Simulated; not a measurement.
Values are calculated unless marked as measured or tabulated.
All-electron atom: neutral oganesson in [Rn] 5f14 6d9 7s2 7p6 7d1 (a chosen configuration; the ground configuration is not known). Level of theory: Dirac Kohn-Sham, exchange-only B88, spin-unpolarised, spherical densities, point nucleus; open shells are shared between the two j in proportion to 2j + 1 (a radial shooting solver on a logarithmic mesh with Libxc functionals).

Normalised radial functions P(r) = r R(r) (large component), r in bohr:

| r | 7s1/2 | 7p1/2 | 7p3/2 |
|---|---|---|---|
| 0.000869 | 0.0847 | 0.0286 | 0.0012 |
| 0.001485 | 0.0980 | 0.0395 | 0.0030 |
| 0.002538 | 0.1017 | 0.0555 | 0.0074 |
| 0.004373 | 0.0819 | 0.0785 | 0.0175 |
| 0.007475 | 0.0221 | 0.1059 | 0.0378 |
| 0.01278 | -0.0756 | 0.1221 | 0.0698 |
| 0.02184 | -0.1393 | 0.0822 | 0.0933 |
| 0.03732 | -0.0237 | -0.0574 | 0.0457 |
| 0.06379 | 0.1873 | -0.1619 | -0.0926 |
| 0.109 | -0.0373 | 0.0747 | -0.0659 |
| 0.1863 | -0.2024 | 0.1585 | 0.1666 |
| 0.3185 | 0.3506 | -0.3004 | -0.1238 |
| 0.5443 | -0.3464 | 0.2587 | -0.0458 |
| 0.9303 | -0.0022 | 0.1263 | 0.3343 |
| 1.59 | 0.9242 | -0.8116 | -0.4036 |
| 2.718 | 0.3752 | -0.5090 | -0.6677 |
| 4.645 | 0.0271 | -0.0735 | -0.2434 |
| 7.939 | 0.0002 | -0.0017 | -0.0233 |
| 13.57 | 0.0000 | 0.0000 | -0.0003 |
| 23.19 | 0.0000 | 0.0000 | 0.0000 |

7s1/2: eigenvalue -33.253 eV, 6 radial nodes at r = 0.00855, 0.0394, 0.104, 0.225, 0.451, 0.931 bohr, <r> = 1.75 bohr, 90 % of the charge inside 2.48 bohr. 7p1/2: eigenvalue -19.535 eV, 5 radial nodes at r = 0.0310, 0.0974, 0.222, 0.461, 0.989 bohr, <r> = 2.00 bohr, 90 % of the charge inside 2.89 bohr. 7p3/2: eigenvalue -8.776 eV, 5 radial nodes at r = 0.0453, 0.125, 0.275, 0.566, 1.24 bohr, <r> = 2.74 bohr, 90 % of the charge inside 4.02 bohr.

Cost: the run behind this took 0.36 s of wall time on one thread (processor not recorded).
